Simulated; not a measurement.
## Nudged elastic band run: CH5FN2O2Si

Input:

```yaml
crystal:
  periodic: [false, false, false]
  atoms:
    - { symbol: "N", position_ang: [0.276544, -2.089098, 0.429561] }
    - { symbol: Si, position_ang: [-0.026272, -0.414728, 0.719874] }
    - { symbol: O, position_ang: [0.856053, 0.131389, 2.018826] }
    - { symbol: F, position_ang: [-1.639531, -0.349535, 1.038569] }
    - { symbol: "N", position_ang: [0.355853, 0.668852, -0.577536] }
    - { symbol: C, position_ang: [-0.467504, 1.478929, -1.115105] }
    - { symbol: O, position_ang: [-0.138292, 2.296493, -2.130784] }
    - { symbol: H, position_ang: [-0.478198, -2.643879, 0.018473] }
    - { symbol: H, position_ang: [1.17873, -2.366515, 0.035335] }
    - { symbol: H, position_ang: [0.883543, -0.512857, 2.748231] }
    - { symbol: H, position_ang: [-1.537546, 1.626937, -0.843041] }
    - { symbol: H, position_ang: [0.813619, 2.119113, -2.308703] }
basis:
  gaussian: { orbitals: def2-SVP }
hamiltonian:
  xc: pbe
neb:
  order_check: false
  images: 7
  f_tol: 0.05
  max_iterations: 60
  final_atoms:
    - { symbol: "N", position_ang: [0.24777992, -1.90859352, 0.24400732] }
    - { symbol: Si, position_ang: [-0.31316345, -0.61372373, 1.20314948] }
    - { symbol: O, position_ang: [0.84846042, 0.06709236, 2.15531931] }
    - { symbol: F, position_ang: [-1.5859165, -1.17408846, 2.0416447] }
    - { symbol: "N", position_ang: [-0.918042, 0.76754652, 0.29708222] }
    - { symbol: C, position_ang: [-1.21406599, 1.61851597, -0.47887282] }
    - { symbol: O, position_ang: [0.46731361, 1.73864997, -2.77356074] }
    - { symbol: H, position_ang: [-0.42145774, -2.61370413, -0.07572121] }
    - { symbol: H, position_ang: [0.97078195, -1.74055957, -0.46149945] }
    - { symbol: H, position_ang: [1.41036315, -0.57233502, 2.62944108] }
    - { symbol: H, position_ang: [-0.41337626, 1.92313486, -2.37394908] }
    - { symbol: H, position_ang: [0.9983219, 2.45316574, -2.37334081] }
  initial_path:
    images:
      - { positions_ang: [[0.276544, -2.089098, 0.429561], [-0.026272, -0.414728, 0.719874], [0.856053, 0.131389, 2.018826], [-1.639531, -0.349535, 1.038569], [0.355853, 0.668852, -0.577536], [-0.467504, 1.478929, -1.115105], [-0.138292, 2.296493, -2.130784], [-0.478198, -2.643879, 0.018473], [1.17873, -2.366515, 0.035335], [0.883543, -0.512857, 2.748231], [-1.537546, 1.626937, -0.843041], [0.813619, 2.119113, -2.308703]] }
      - { positions_ang: [[0.31939653, -2.09533704, 0.44919279], [-0.07692931, -0.44780815, 0.72836437], [0.79489483, 0.12654555, 2.00226659], [-1.65357765, -0.41298534, 1.05014234], [0.28997711, 0.56365556, -0.61703006], [-0.45056973, 1.47048326, -1.03058299], [-0.14477763, 2.25232474, -2.07330262], [-0.40286976, -2.60650758, -0.03291068], [1.20235531, -2.25031602, 0.03587136], [0.86160405, -0.51052487, 2.74129073], [-1.36113427, 1.87700275, -0.86905134], [0.69862954, 1.97856815, -2.3505505]] }
      - { positions_ang: [[0.36224905, -2.10157608, 0.46882459], [-0.12758662, -0.48088831, 0.73685474], [0.73373666, 0.1217021, 1.98570718], [-1.66762431, -0.47643568, 1.06171569], [0.22410122, 0.45845912, -0.65652413], [-0.43363546, 1.46203752, -0.94606098], [-0.15126327, 2.20815648, -2.01582123], [-0.32754153, -2.56913617, -0.08429435], [1.22598061, -2.13411704, 0.03640773], [0.8396651, -0.50819274, 2.73435046], [-1.18472254, 2.1270685, -0.89506169], [0.58364008, 1.8380233, -2.392398]] }
      - { positions_ang: [[0.40510158, -2.10781512, 0.48845638], [-0.17824392, -0.51396846, 0.74534511], [0.67257849, 0.11685865, 1.96914777], [-1.68167096, -0.53988602, 1.07328903], [0.15822532, 0.35326267, -0.69601819], [-0.41670118, 1.45359178, -0.86153897], [-0.1577489, 2.16398823, -1.95833985], [-0.25221329, -2.53176475, -0.13567803], [1.24960592, -2.01791807, 0.03694409], [0.81772614, -0.50586062, 2.72741019], [-1.00831081, 2.37713425, -0.92107203], [0.46865062, 1.69747845, -2.4342455]] }
      - { positions_ang: [[0.4479541, -2.11405415, 0.50808817], [-0.22890123, -0.54704862, 0.75383548], [0.61142032, 0.1120152, 1.95258835], [-1.69571761, -0.60333636, 1.08486238], [0.09234943, 0.24806623, -0.73551225], [-0.39976691, 1.44514604, -0.77701696], [-0.16423453, 2.11981997, -1.90085846], [-0.17688506, -2.49439334, -0.18706171], [1.27323122, -1.90171909, 0.03748045], [0.79578719, -0.50352849, 2.72046992], [-0.83189908, 2.6272, -0.94708238], [0.35366116, 1.5569336, -2.476093]] }
      - { positions_ang: [[0.39791056, -2.062689, 0.44206796], [-0.24996679, -0.56371739, 0.86616398], [0.67068034, 0.10078449, 2.00327109], [-1.66826733, -0.74602438, 1.32405796], [-0.16024843, 0.3779363, -0.47736363], [-0.60334168, 1.48848853, -0.70248093], [-0.0063475, 2.02452747, -2.11903403], [-0.23802823, -2.52422104, -0.15922658], [1.1976189, -1.86142921, -0.08726452], [0.94943118, -0.52073012, 2.69771271], [-0.72726838, 2.45118372, -1.30379905], [0.51482635, 1.78099164, -2.45040495]] }
      - { positions_ang: [[0.34786701, -2.01132384, 0.37604774], [-0.27103234, -0.58038617, 0.97849248], [0.72994037, 0.08955378, 2.05395383], [-1.64081706, -0.88871241, 1.56325354], [-0.41284628, 0.50780638, -0.21921501], [-0.80691645, 1.53183101, -0.62794489], [0.15153954, 1.92923497, -2.3372096], [-0.2991714, -2.55404873, -0.13139146], [1.12200659, -1.82113933, -0.2120095], [1.10307517, -0.53793175, 2.6749555], [-0.62263767, 2.27516743, -1.66051573], [0.67599153, 2.00504967, -2.42471691]] }
      - { positions_ang: [[0.29782347, -1.95995868, 0.31002753], [-0.2920979, -0.59705495, 1.09082098], [0.7892004, 0.07832307, 2.10463657], [-1.61336678, -1.03140043, 1.80244912], [-0.66544414, 0.63767645, 0.03893361], [-1.01049122, 1.57517349, -0.55340886], [0.30942657, 1.83394247, -2.55538517], [-0.36031457, -2.58387643, -0.10355634], [1.04639427, -1.78084945, -0.33675447], [1.25671916, -0.55513339, 2.65219829], [-0.51800697, 2.09915115, -2.01723241], [0.83715671, 2.22910771, -2.39902886]] }
      - { positions_ang: [[0.24777992, -1.90859352, 0.24400732], [-0.31316345, -0.61372373, 1.20314948], [0.84846042, 0.06709236, 2.15531931], [-1.5859165, -1.17408846, 2.0416447], [-0.918042, 0.76754652, 0.29708222], [-1.21406599, 1.61851597, -0.47887282], [0.46731361, 1.73864997, -2.77356074], [-0.42145774, -2.61370413, -0.07572121], [0.97078195, -1.74055957, -0.46149945], [1.41036315, -0.57233502, 2.62944108], [-0.41337626, 1.92313486, -2.37394908], [0.9983219, 2.45316574, -2.37334081]] }
```

Command:

```bash
$ dft run input.yaml --threads 2 --pin off --max-ram 3072MiB --backend cpu --events-out ev --progress --plain --runs-dir out
```

Output, in part (warnings, iteration lines):

```
NEB end point (image 0): max|allowed force component| = 4.931e-3 eV/Å (the criterion of neb.relax_end_points is 1.000e-2)
WARN: NEB end point (image 8): max|allowed force component| = 8.629e-2 eV/Å (the criterion of neb.relax_end_points is 1.000e-2). That is over neb.f_tol: it is no minimum, so the barrier can be far off. Relax it first
NEB iter   1: max|band force component| = 1.306e2 eV/Å  barrier→ = 20.1416 eV  barrier← = 18.7591 eV  Δτ_max = 0.2000 Å  (273 SCF iters)
NEB iter   2: max|band force component| = 8.687e1 eV/Å  barrier→ = 13.5744 eV  barrier← = 12.1919 eV  Δτ_max = 0.1999 Å  (239 SCF iters)
NEB iter   3: max|band force component| = 3.899e1 eV/Å  barrier→ = 6.2802 eV  barrier← = 4.8977 eV  Δτ_max = 0.2000 Å  (233 SCF iters)
NEB iter   4: max|band force component| = 1.974e1 eV/Å  barrier→ = 3.5120 eV  barrier← = 2.1295 eV  Δτ_max = 0.1960 Å  (233 SCF iters)
NEB iter   5: max|band force component| = 7.384e0 eV/Å  barrier→ = 3.1375 eV  barrier← = 1.7549 eV  Δτ_max = 0.2000 Å  (243 SCF iters)
NEB iter   6: max|band force component| = 4.635e0 eV/Å  barrier→ = 2.8779 eV  barrier← = 1.4953 eV  Δτ_max = 0.2000 Å  (239 SCF iters)
NEB iter   7: max|band force component| = 2.991e0 eV/Å  barrier→ = 3.0486 eV  barrier← = 1.6661 eV  Δτ_max = 0.2000 Å  (233 SCF iters)
NEB iter   8: max|band force component| = 2.991e0 eV/Å  barrier→ = 2.9901 eV  barrier← = 1.6076 eV  Δτ_max = 0.1015 Å  (241 SCF iters)
NEB iter   9: max|band force component| = 2.942e0 eV/Å  barrier→ = 3.0574 eV  barrier← = 1.6749 eV  Δτ_max = 0.1031 Å  (214 SCF iters)
NEB iter  10: max|band force component| = 1.437e0 eV/Å  barrier→ = 2.9820 eV  barrier← = 1.5995 eV  Δτ_max = 0.1011 Å  (225 SCF iters)
NEB iter  11: max|band force component| = 1.117e0 eV/Å  barrier→ = 2.9028 eV  barrier← = 1.5203 eV  Δτ_max = 0.1002 Å  (217 SCF iters)
NEB iter  12: max|band force component| = 1.168e0 eV/Å  barrier→ = 2.7588 eV  barrier← = 1.3763 eV  Δτ_max = 0.0507 Å  (207 SCF iters)
NEB iter  13: max|band force component| = 8.575e-1 eV/Å  barrier→ = 2.6005 eV  barrier← = 1.2180 eV  Δτ_max = 0.0507 Å  (211 SCF iters)
NEB iter  14: max|band force component| = 7.375e-1 eV/Å  barrier→ = 2.5035 eV  barrier← = 1.1210 eV  Δτ_max = 0.1014 Å  (211 SCF iters)
NEB iter  15: max|band force component| = 7.832e-1 eV/Å  barrier→ = 2.1254 eV  barrier← = 0.7429 eV  Δτ_max = 0.1015 Å  (208 SCF iters)
NEB iter  16: max|band force component| = 5.146e-1 eV/Å  barrier→ = 2.1959 eV  barrier← = 0.8134 eV  Δτ_max = 0.2000 Å  (214 SCF iters)
NEB iter  17: max|band force component| = 2.189e0 eV/Å  barrier→ = 2.5179 eV  barrier← = 1.1354 eV  Δτ_max = 0.1023 Å  (236 SCF iters)
NEB iter  18: max|band force component| = 9.335e-1 eV/Å  barrier→ = 2.7679 eV  barrier← = 1.3853 eV  Δτ_max = 0.2000 Å  (215 SCF iters)
NEB iter  19: max|band force component| = 1.640e0 eV/Å  barrier→ = 3.4729 eV  barrier← = 2.0904 eV  Δτ_max = 0.1012 Å  (233 SCF iters)
NEB iter  20: max|band force component| = 1.541e0 eV/Å  barrier→ = 3.7326 eV  barrier← = 2.3501 eV  Δτ_max = 0.1009 Å  (220 SCF iters)
NEB iter  21: max|band force component| = 1.400e0 eV/Å  barrier→ = 3.7914 eV  barrier← = 2.4089 eV  Δτ_max = 0.1017 Å  (222 SCF iters)
NEB iter  22: max|band force component| = 2.183e0 eV/Å  barrier→ = 3.4234 eV  barrier← = 2.0409 eV  Δτ_max = 0.1012 Å  (221 SCF iters)
NEB iter  23: max|band force component| = 2.664e0 eV/Å  barrier→ = 2.9510 eV  barrier← = 1.5685 eV  Δτ_max = 0.1009 Å  (220 SCF iters)
NEB iter  24: max|band force component| = 2.293e0 eV/Å  barrier→ = 2.4230 eV  barrier← = 1.0405 eV  Δτ_max = 0.1022 Å  (222 SCF iters)
NEB iter  25: max|band force component| = 1.462e0 eV/Å  barrier→ = 2.0704 eV  barrier← = 0.6879 eV  Δτ_max = 0.2000 Å  (219 SCF iters)
NEB iter  26: max|band force component| = 3.436e0 eV/Å  barrier→ = 2.2512 eV  barrier← = 0.8687 eV  Δτ_max = 0.1013 Å  (234 SCF iters)
NEB iter  27: max|band force component| = 1.573e0 eV/Å  barrier→ = 2.3055 eV  barrier← = 0.9230 eV  Δτ_max = 0.2000 Å  (221 SCF iters)
NEB iter  28: max|band force component| = 2.301e0 eV/Å  barrier→ = 2.1391 eV  barrier← = 0.7566 eV  Δτ_max = 0.1008 Å  (243 SCF iters)
NEB iter  29: max|band force component| = 1.155e0 eV/Å  barrier→ = 2.0315 eV  barrier← = 0.6490 eV  Δτ_max = 0.1988 Å  (213 SCF iters)
NEB iter  30: max|band force component| = 1.246e0 eV/Å  barrier→ = 1.8374 eV  barrier← = 0.4549 eV  Δτ_max = 0.1007 Å  (225 SCF iters)
NEB iter  31: max|band force component| = 1.007e0 eV/Å  barrier→ = 1.7731 eV  barrier← = 0.3906 eV  Δτ_max = 0.1008 Å  (209 SCF iters)
NEB iter  32: max|band force component| = 7.521e-1 eV/Å  barrier→ = 1.7537 eV  barrier← = 0.3712 eV  Δτ_max = 0.1006 Å  (210 SCF iters)
NEB iter  33: max|band force component| = 7.678e-1 eV/Å  barrier→ = 1.7363 eV  barrier← = 0.3538 eV  Δτ_max = 0.0503 Å  (210 SCF iters)
NEB iter  34: max|band force component| = 4.261e-1 eV/Å  barrier→ = 1.7274 eV  barrier← = 0.3449 eV  CI = image 6  Δτ_max = 0.1013 Å  (207 SCF iters)
NEB iter  35: max|band force component| = 4.955e-1 eV/Å  barrier→ = 1.7341 eV  barrier← = 0.3516 eV  CI = image 6  Δτ_max = 0.1009 Å  (210 SCF iters)
NEB iter  36: max|band force component| = 4.528e-1 eV/Å  barrier→ = 1.6832 eV  barrier← = 0.3007 eV  CI = image 6  Δτ_max = 0.0999 Å  (213 SCF iters)
NEB iter  37: max|band force component| = 4.772e-1 eV/Å  barrier→ = 1.6516 eV  barrier← = 0.2691 eV  CI = image 6  Δτ_max = 0.0502 Å  (210 SCF iters)
NEB iter  38: max|band force component| = 4.268e-1 eV/Å  barrier→ = 1.6304 eV  barrier← = 0.2479 eV  CI = image 6  Δτ_max = 0.0500 Å  (211 SCF iters)
NEB iter  39: max|band force component| = 5.006e-1 eV/Å  barrier→ = 1.6082 eV  barrier← = 0.2257 eV  CI = image 6  Δτ_max = 0.0501 Å  (211 SCF iters)
NEB iter  40: max|band force component| = 5.187e-1 eV/Å  barrier→ = 1.5900 eV  barrier← = 0.2075 eV  CI = image 6  Δτ_max = 0.0505 Å  (212 SCF iters)
NEB iter  41: max|band force component| = 5.082e-1 eV/Å  barrier→ = 1.5736 eV  barrier← = 0.1911 eV  CI = image 6  Δτ_max = 0.0250 Å  (210 SCF iters)
NEB iter  42: max|band force component| = 4.812e-1 eV/Å  barrier→ = 1.5647 eV  barrier← = 0.1822 eV  CI = image 6  Δτ_max = 0.0503 Å  (213 SCF iters)
NEB iter  43: max|band force component| = 3.849e-1 eV/Å  barrier→ = 1.5492 eV  barrier← = 0.1667 eV  CI = image 6  Δτ_max = 0.1027 Å  (207 SCF iters)
NEB iter  44: max|band force component| = 1.093e0 eV/Å  barrier→ = 1.5190 eV  barrier← = 0.1365 eV  CI = image 6  Δτ_max = 0.0499 Å  (207 SCF iters)
NEB iter  45: max|band force component| = 3.400e-1 eV/Å  barrier→ = 1.5060 eV  barrier← = 0.1235 eV  CI = image 6  Δτ_max = 0.1008 Å  (209 SCF iters)
NEB iter  46: max|band force component| = 6.212e-1 eV/Å  barrier→ = 1.4818 eV  barrier← = 0.0993 eV  CI = image 6  Δτ_max = 0.0509 Å  (216 SCF iters)
NEB iter  47: max|band force component| = 2.302e-1 eV/Å  barrier→ = 1.4701 eV  barrier← = 0.0876 eV  CI = image 6  Δτ_max = 0.1005 Å  (207 SCF iters)
NEB iter  48: max|band force component| = 6.278e-1 eV/Å  barrier→ = 1.4541 eV  barrier← = 0.0715 eV  CI = image 6  Δτ_max = 0.0501 Å  (210 SCF iters)
NEB iter  49: max|band force component| = 2.840e-1 eV/Å  barrier→ = 1.4470 eV  barrier← = 0.0645 eV  CI = image 6  Δτ_max = 0.1006 Å  (207 SCF iters)
NEB iter  50: max|band force component| = 2.350e-1 eV/Å  barrier→ = 1.4398 eV  barrier← = 0.0573 eV  CI = image 6  Δτ_max = 0.0994 Å  (213 SCF iters)
NEB iter  51: max|band force component| = 2.595e-1 eV/Å  barrier→ = 1.4446 eV  barrier← = 0.0621 eV  CI = image 6  Δτ_max = 0.0500 Å  (206 SCF iters)
NEB iter  52: max|band force component| = 2.040e-1 eV/Å  barrier→ = 1.4478 eV  barrier← = 0.0653 eV  CI = image 6  Δτ_max = 0.0503 Å  (210 SCF iters)
NEB iter  53: max|band force component| = 3.596e-1 eV/Å  barrier→ = 1.4479 eV  barrier← = 0.0654 eV  CI = image 6  Δτ_max = 0.0251 Å  (209 SCF iters)
NEB iter  54: max|band force component| = 2.259e-1 eV/Å  barrier→ = 1.4451 eV  barrier← = 0.0626 eV  CI = image 6  Δτ_max = 0.0250 Å  (216 SCF iters)
NEB iter  55: max|band force component| = 1.232e-1 eV/Å  barrier→ = 1.4423 eV  barrier← = 0.0597 eV  CI = image 6  Δτ_max = 0.0250 Å  (215 SCF iters)
NEB iter  56: max|band force component| = 1.125e-1 eV/Å  barrier→ = 1.4403 eV  barrier← = 0.0578 eV  CI = image 6  Δτ_max = 0.0250 Å  (214 SCF iters)
NEB iter  57: max|band force component| = 1.888e-1 eV/Å  barrier→ = 1.4385 eV  barrier← = 0.0560 eV  CI = image 6  Δτ_max = 0.0125 Å  (214 SCF iters)
NEB iter  58: max|band force component| = 7.971e-2 eV/Å  barrier→ = 1.4380 eV  barrier← = 0.0555 eV  CI = image 6  Δτ_max = 0.0250 Å  (217 SCF iters)
NEB iter  59: max|band force component| = 1.448e-1 eV/Å  barrier→ = 1.4371 eV  barrier← = 0.0546 eV  CI = image 6  Δτ_max = 0.0125 Å  (218 SCF iters)
NEB iter  60: max|band force component| = 8.641e-2 eV/Å  barrier→ = 1.4372 eV  barrier← = 0.0547 eV  CI = image 6  Δτ_max = 0.0251 Å  (211 SCF iters)
Error: NEB band did not converge after 60 iterations: max|band force component| = 8.64e-2 eV/Å (threshold 5.0e-2); raise `neb.max_iterations` in a new run, which can start from the last band evaluated (`neb.initial_path`, with `crystal.atoms` and `neb.final_atoms` set to its first and last images), …
```

It did not converge within its limit. The band didn't meet its force threshold, so its energies are provisional: the largest band force was still 0.09 eV/Å, and over the last iterations the top stayed at 1.44 eV. Neighbouring images lie up to 2.7 Å apart, so the band is torn or far too coarse. The end points aren't both relaxed to the band's threshold either. Inner images lie below an end point, which means an intermediate or an end that isn't the lowest structure nearby. The orbitals stay closed-shell, which can raise the energy where a bond breaks towards radicals; this wasn't checked here.

Final band (atoms are numbered from 1 in the order of the input):

```
image  path coordinate (Å)  energy (eV)  C6–O7 (Å)  C6–H11 (Å)  O7–H11 (Å)
    0                 0.00         0.00       1.34        1.11        2.02
    1                 2.69         0.23       1.36        1.11        2.00
    2                 5.39        -0.15       1.34        1.11        2.01
    3                 8.08         0.30       1.37        1.12        2.08
    4                10.76         0.28       1.37        1.12        2.08
    5                13.44         0.34       1.36        1.12        2.06
    6                16.11         1.44       2.88        2.06        0.98
    7                18.31         1.41       2.89        2.04        0.98
    8                20.50         1.38       2.85        2.08        0.98
```

Time of the run: 17 min on 2 threads of Arm Neoverse V1, on a shared host, peak memory 0.17 GiB.
